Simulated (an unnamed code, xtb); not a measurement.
One start relaxed at several levels (xtb for GFN2-xTB, else the unnamed code in def2-TZVP with def2 ECPs; the unnamed code runs restricted): Au2Cl2, start arrangement: both ligands on one centre, atom Au1.

```xyz
4

Au    -0.0263    -0.0557    -0.0586
Au     0.8143     1.7261     1.8168
Cl    -0.5028     0.6811    -2.2709
Cl    -0.2852    -2.3515     0.5127
```
Charge 0, spin multiplicity 1.

The start has about C2v symmetry, which a relaxation tends to keep; saddle points are then followed down their imaginary modes, and whether a run stops on one can hang on numerical noise. Bonds are judged by distance (1.2 times the sum of covalent radii, 1.32 for bridging hydrogen, 1.5 where pieces are held stiffly; atoms across a flat four-ring of two O, N, S or halogen bridges, and doubly bridged s-block atoms, are not joined).

```csv
level,first stationary point,lowering from it (kcal/mol),final structure,point group,Au–Au bonds (Å),Au–Cl bonds (Å),lowest mode (cm⁻¹),"rough cost (core-s, shared machine)"
GFN2-xTB,"first-order saddle, 70i cm⁻¹",6.9,"planar, 4 bonds (1 Au with 2 neighbours, 1 Au with 3 neighbours, 1 Cl with 1 neighbour, 1 Cl with 2 neighbours)",Cs,2.740,2.225 to 2.395,51,-
PBE0-D3(BJ),"first-order saddle, 44i cm⁻¹",5.4,"planar, 4 bonds (1 Au with 2 neighbours, 1 Au with 3 neighbours, 1 Cl with 1 neighbour, 1 Cl with 2 neighbours)",Cs,2.728,2.238 to 2.382,57,300
```

Spin–orbit coupling is left out, which matters for heavy atoms.
GFN2-xTB: Another start of this set ends 1.18 kcal/mol lower at this level (planar, 4 bonds (2 Au with 2 neighbours, 2 Cl with 2 neighbours); D2h).
